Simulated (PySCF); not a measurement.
Someone meant to run CCSD/STO-3G (PySCF) on C$_{6}$H$_{15}$N, charge +1, doublet, at a GFN2-xTB geometry (a state made from the parent by changing its charge; the spin is typed, not shown lowest).

Input for PySCF:
```python
from pyscf import gto, scf, cc

mol = gto.M(
    atom='''
C    -1.80130501    1.80164007   -0.21755686
C    -0.37807909    1.45575164   -0.61154771
N     0.17188018    0.25369209   -0.08105402
C    -0.46969837   -0.49782927    0.93582021
C    -1,17405420   -1.75169144    0.37252662
C     1.36671176   -0.24045159   -0.68704506
C     2.36503637   -0.89364577    0.26457200
H    -1.88986674    2.05490821    0.83671901
H    -2.11004005    2.67593324   -0.78474123
H    -2.49009737    0.99254479   -0.44616199
H    -0.29958589    1.41507651   -1.70811778
H     0.28091422    2.28943310   -0.31260215
H     0.27604111   -0.83450141    1.66167980
H    -1.20779993    0.12177877    1.44268188
H    -0.45562756   -2.43376419   -0.07230423
H    -1.91117249   -1.47416436   -0.37547853
H    -1.67932295   -2.26079944    1.18732880
H     1.08945335   -0.99206157   -1.44513313
H     1.84863727    0.58095424   -1.22485663
H     2.01253166   -1.84303755    0.65607984
H     3.28531844   -1.08488057   -0.28018911
H     2.59578693   -0.22590631    1.09185867
''',
    basis='sto-3g',
    charge=1,
    spin=1,
    verbose=4,
)

mf = scf.UHF(mol)
mf.kernel()

mycc = cc.CCSD(mf)
mycc.kernel()
print('E(CCSD) = %.10f' % mycc.e_tot)
```

It wrote (shortened):

```
cycle = 9  E_corr(UCCSD) = -0.519188851594632  dE = 6.23632908e-05  norm(t1,t2) = 0.00845392
cycle = 10  E_corr(UCCSD) = -0.522034819322451  dE = -0.00284596773  norm(t1,t2) = 0.00614762
cycle = 11  E_corr(UCCSD) = -0.521355621907436  dE = 0.000679197415  norm(t1,t2) = 0.00390972
cycle = 12  E_corr(UCCSD) = -0.522599885617945  dE = -0.00124426371  norm(t1,t2) = 0.00244466
cycle = 13  E_corr(UCCSD) = -0.522460402416759  dE = 0.000139483201  norm(t1,t2) = 0.00113785
cycle = 14  E_corr(UCCSD) = -0.522339770690711  dE = 0.000120631726  norm(t1,t2) = 0.00062421
cycle = 15  E_corr(UCCSD) = -0.52231151500304  dE = 2.82556877e-05  norm(t1,t2) = 0.000454598
cycle = 16  E_corr(UCCSD) = -0.522314539591039  dE = -3.024588e-06  norm(t1,t2) = 0.000342132
cycle = 17  E_corr(UCCSD) = -0.522335030529887  dE = -2.04909388e-05  norm(t1,t2) = 0.000253551
cycle = 18  E_corr(UCCSD) = -0.522346056862329  dE = -1.10263324e-05  norm(t1,t2) = 0.000205035
cycle = 19  E_corr(UCCSD) = -0.522338964620744  dE = 7.09224159e-06  norm(t1,t2) = 0.000194442
cycle = 20  E_corr(UCCSD) = -0.522327267181197  dE = 1.16974395e-05  norm(t1,t2) = 0.000190799
cycle = 21  E_corr(UCCSD) = -0.522318938340543  dE = 8.32884065e-06  norm(t1,t2) = 0.000187518
cycle = 22  E_corr(UCCSD) = -0.522318335910162  dE = 6.02430381e-07  norm(t1,t2) = 0.000185321
cycle = 23  E_corr(UCCSD) = -0.522321324696251  dE = -2.98878609e-06  norm(t1,t2) = 0.000183447
cycle = 24  E_corr(UCCSD) = -0.522329369980285  dE = -8.04528403e-06  norm(t1,t2) = 0.0001812
cycle = 25  E_corr(UCCSD) = -0.522340942764639  dE = -1.15727844e-05  norm(t1,t2) = 0.000176884
cycle = 26  E_corr(UCCSD) = -0.522348426941478  dE = -7.48417684e-06  norm(t1,t2) = 0.000171505
cycle = 27  E_corr(UCCSD) = -0.522356328138693  dE = -7.90119722e-06  norm(t1,t2) = 0.000164603
cycle = 28  E_corr(UCCSD) = -0.522361134736372  dE = -4.80659768e-06  norm(t1,t2) = 0.000155914
cycle = 29  E_corr(UCCSD) = -0.522362510422799  dE = -1.37568643e-06  norm(t1,t2) = 0.000146068
cycle = 30  E_corr(UCCSD) = -0.522362759625405  dE = -2.49202607e-07  norm(t1,t2) = 0.000136635
cycle = 31  E_corr(UCCSD) = -0.522364818130348  dE = -2.05850494e-06  norm(t1,t2) = 0.000127417
cycle = 32  E_corr(UCCSD) = -0.522372546513537  dE = -7.72838319e-06  norm(t1,t2) = 0.00011508
cycle = 33  E_corr(UCCSD) = -0.522382223702097  dE = -9.67718856e-06  norm(t1,t2) = 0.000102002
cycle = 34  E_corr(UCCSD) = -0.52238381391132  dE = -1.59020922e-06  norm(t1,t2) = 0.000103204
cycle = 35  E_corr(UCCSD) = -0.522388834005563  dE = -5.02009424e-06  norm(t1,t2) = 9.47745e-05
cycle = 36  E_corr(UCCSD) = -0.52238958638774  dE = -7.52382177e-07  norm(t1,t2) = 7.96872e-05
cycle = 37  E_corr(UCCSD) = -0.5223846772583  dE = 4.90912944e-06  norm(t1,t2) = 6.3925e-05
cycle = 38  E_corr(UCCSD) = -0.522377484213002  dE = 7.1930453e-06  norm(t1,t2) = 4.64288e-05
cycle = 39  E_corr(UCCSD) = -0.522371428919082  dE = 6.05529392e-06  norm(t1,t2) = 3.6518e-05
cycle = 40  E_corr(UCCSD) = -0.522366316355261  dE = 5.11256382e-06  norm(t1,t2) = 3.05475e-05
cycle = 41  E_corr(UCCSD) = -0.522364838471619  dE = 1.47788364e-06  norm(t1,t2) = 2.86673e-05
cycle = 42  E_corr(UCCSD) = -0.522361460280888  dE = 3.37819073e-06  norm(t1,t2) = 3.02192e-05
cycle = 43  E_corr(UCCSD) = -0.522358908571414  dE = 2.55170947e-06  norm(t1,t2) = 1.97105e-05
cycle = 44  E_corr(UCCSD) = -0.522357862832378  dE = 1.04573904e-06  norm(t1,t2) = 1.64317e-05
cycle = 45  E_corr(UCCSD) = -0.522357361032258  dE = 5.0180012e-07  norm(t1,t2) = 1.54109e-05
cycle = 46  E_corr(UCCSD) = -0.522357012677875  dE = 3.48354383e-07  norm(t1,t2) = 1.50541e-05
cycle = 47  E_corr(UCCSD) = -0.52235678590988  dE = 2.26767995e-07  norm(t1,t2) = 1.4819e-05
cycle = 48  E_corr(UCCSD) = -0.522356431581045  dE = 3.54328835e-07  norm(t1,t2) = 1.44676e-05
cycle = 49  E_corr(UCCSD) = -0.522355963269786  dE = 4.68311259e-07  norm(t1,t2) = 1.40783e-05
cycle = 50  E_corr(UCCSD) = -0.522355529650823  dE = 4.33618963e-07  norm(t1,t2) = 1.36687e-05
UCCSD not converged
E(UCCSD) = -286.5799995787428  E_corr = -0.5223555296508229
E(CCSD) = -286.5799995787
```

**Question.** Find the mistake and give the fix.

**Answer.** A coordinate of atom 5 has a decimal comma. The run doesn't converge: `UCCSD not converged`. Mend: use a decimal point.
```diff
     atom='''
-C    -1.80130501    1.80164007   -0.21755686
-C    -0.37807909    1.45575164   -0.61154771
-N     0.17188018    0.25369209   -0.08105402
-C    -0.46969837   -0.49782927    0.93582021
-C    -1,17405420   -1.75169144    0.37252662
-C     1.36671176   -0.24045159   -0.68704506
-C     2.36503637   -0.89364577    0.26457200
-H    -1.88986674    2.05490821    0.83671901
-H    -2.11004005    2.67593324   -0.78474123
-H    -2.49009737    0.99254479   -0.44616199
-H    -0.29958589    1.41507651   -1.70811778
-H     0.28091422    2.28943310   -0.31260215
-H     0.27604111   -0.83450141    1.66167980
-H    -1.20779993    0.12177877    1.44268188
-H    -0.45562756   -2.43376419   -0.07230423
-H    -1.91117249   -1.47416436   -0.37547853
-H    -1.67932295   -2.26079944    1.18732880
-H     1.08945335   -0.99206157   -1.44513313
-H     1.84863727    0.58095424   -1.22485663
-H     2.01253166   -1.84303755    0.65607984
-H     3.28531844   -1.08488057   -0.28018911
-H     2.59578693   -0.22590631    1.09185867
+C    -1.801305    1.801640   -0.217557
+C    -0.378079    1.455752   -0.611548
+N     0.171880    0.253692   -0.081054
+C    -0.469698   -0.497829    0.935820
+C    -1.174054   -1.751691    0.372527
+C     1.366712   -0.240452   -0.687045
+C     2.365036   -0.893646    0.264572
+H    -1.889867    2.054908    0.836719
+H    -2.110040    2.675933   -0.784741
+H    -2.490097    0.992545   -0.446162
+H    -0.299586    1.415077   -1.708118
+H     0.280914    2.289433   -0.312602
+H     0.276041   -0.834501    1.661680
+H    -1.207800    0.121779    1.442682
+H    -0.455628   -2.433764   -0.072304
+H    -1.911172   -1.474164   -0.375479
+H    -1.679323   -2.260799    1.187329
+H     1.089453   -0.992062   -1.445133
+H     1.848637    0.580954   -1.224857
+H     2.012532   -1.843038    0.656080
+H     3.285318   -1.084881   -0.280189
+H     2.595787   -0.225906    1.091859
 ''',
```
The mended run converges to -287.21965 Eh.
